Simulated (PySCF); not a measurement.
Bonds: Cu1-C2 1.799 Å, Cu1-F8 1.750 Å, C2-N3 1.167 Å, N3-C4 1.405 Å. C4 carries H5, H6, H7.

Calculated, not measured (PySCF 2.14.0 with density-fitted response routines): PBE0-D3(BJ)/def2-SVP structure, shielding tensors at B3LYP/pcSseg-1 (pcSseg-2 on Cu) (GIAO). No relativistic terms, single conformer, gas phase, rapidly exchanging positions averaged.

Referencing at the same level of theory: TMS for 13C, 1H; 15N vs NH3; 19F against CFCl3.

```tsv
atoms	nucleus	count	δ (ppm)
F8	19F	1	?
C4	13C	1	?
N3	15N	1	163.8
H5/H6/H7	1H	3	3.32
C2	13C	1	148.3
```

Task: Fill in the missing shifts.

Result: 
- C4: 26.3 ppm, carbon bonded to N, 3 H
- F8: -237.3 ppm, fluorine bonded to Cu

Shifts are as computed, not scaled to solution data. Of 1211 compounds with measured shifts, 218 miss one by over three times the rms of a fit or turn the order of signals round; such compounds aren't used in these exercises. Unscaled 19F shifts against computed CFCl3 carry errors that often reach 10 to 50 ppm. Experimental scales use liquid or dissolved standards, which lie at an offset from isolated NH3 (liquid NH3: subtract about 20 ppm). Unscaled 15N shifts of sp2 nitrogen come out 20 to 40 ppm too high even then.

Time and hardware: the B3LYP/pcSseg-1 Cu:pcSseg-2 NMR shielding run behind this (8 atoms in its input) took 28 s of wall time on one thread of AMD EPYC, with a peak memory of 0.88 GiB. The host was shared with other jobs, which can slow a run.
